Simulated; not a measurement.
Reactions of C2H7AlSi2 (`C#C[SiH2][AlH][SiH3]`).

Computed with an electronic-structure code on PBE0-D4/def2-TZVP structures; ΔE is electronic, products minus reactants. CCSD(T)/CBS adds triple-zeta CCSD(T) − MP2 to the extrapolated MP2 energy (def2 sets, frozen cores). This one scheme is used for every species. DFT in def2-TZVPP. For Ge outer-core shells are correlated without core-valence functions, which leaves a few kJ/mol of doubt a bond. Scalar relativity is left out up to krypton. One conformer a species, not always the lowest.

| reaction | ωB97M-V (kcal/mol) | MP2/CBS(def2) (kcal/mol) | B2PLYP (kcal/mol) | CCSD(T)/CBS(def2) (kcal/mol) |
| --- | --- | --- | --- | --- |
| `C#C[SiH2][AlH][SiH3]` + H₂ → `C#C[SiH3]` + `[AlH2][SiH3]` | 1.1 | 2.2 | -2.3 | 1.0 |
| `C#C[SiH2][AlH][SiH3]` + `CC[SiH2]O` → `CC[SiH2]O[SiH3]` + `C#C[SiH2][AlH2]` | -18.7 | -20.5 | -21.7 | -19.5 |
| `C#C[SiH2][AlH][SiH3]` + `F[CH2][GeH3]` → `F[CH2][AlH][SiH3]` + `C#C[SiH2][GeH3]` | -0.8 | -0.9 | -3.0 | -1.2 |
| `C#C[SiH2][AlH][SiH3]` + `N[SiH2][SiH2]F` → `N[SiH2][SiH](F)[SiH3]` + `C#C[SiH2][AlH2]` | 7.4 | 7.1 | 4.9 | 6.2 |
| `C#C[SiH2][AlH][SiH3]` + H₂S → `[SiH3][AlH][SH]` + `C#C[SiH3]` | -24.1 | -26.1 | -27.2 | -25.0 |
| `C#C[SiH2][AlH][SiH3]` + PH₃ → `C#C[SiH2]P` + `[AlH2][SiH3]` | 1.6 | 0.0 | -0.8 | 0.6 |
| `C#C[SiH2][AlH][SiH3]` + `[NH2][Al]1[CH2][CH2]1` → `[SiH3][AlH][Al]1[CH2][CH2]1` + `C#C[SiH2]N` | 7.5 | 6.1 | 2.6 | 4.3 |
| `C#C[SiH2][AlH][SiH3]` + `O=C(O)C[SiH3]` → `[SiH3][CH2][AlH][SiH3]` + `C#C[SiH2]C(=O)O` | 3.1 | 1.3 | 0.2 | 2.1 |
| `C#C[SiH2][AlH][SiH3]` + H₂O → `O[SiH2][AlH][SiH3]` + `C#C` | -3.6 | -2.3 | -6.8 | -4.2 |
| `C#C[SiH2][AlH][SiH3]` + `O[SiH](Cl)Cl` → `[SiH3]O[SiH](Cl)Cl` + `C#C[SiH2][AlH2]` | -18.0 | -20.0 | -21.1 | -19.0 |

Largest T1 diagnostic: 0.017, for `[SiH3][AlH][Al]1[CH2][CH2]1`.

Wall times of runs on species here (2 to 15 atoms): PBE0-D4/def2-TZVPP single point (27 runs), 0.05 to 8.5 s each on 2 to 4 threads, plus one NVIDIA H100 GPU for one of the runs; PBE0-D4/def2-TZVP vibrational analysis (21 runs), 0.15 s to 4.1 min each on 2 to 4 threads. They ran on various AMD EPYC, Arm Neoverse and Intel Xeon processors (where recorded). Some hosts and some GPUs were shared with other jobs. The program was a development build.
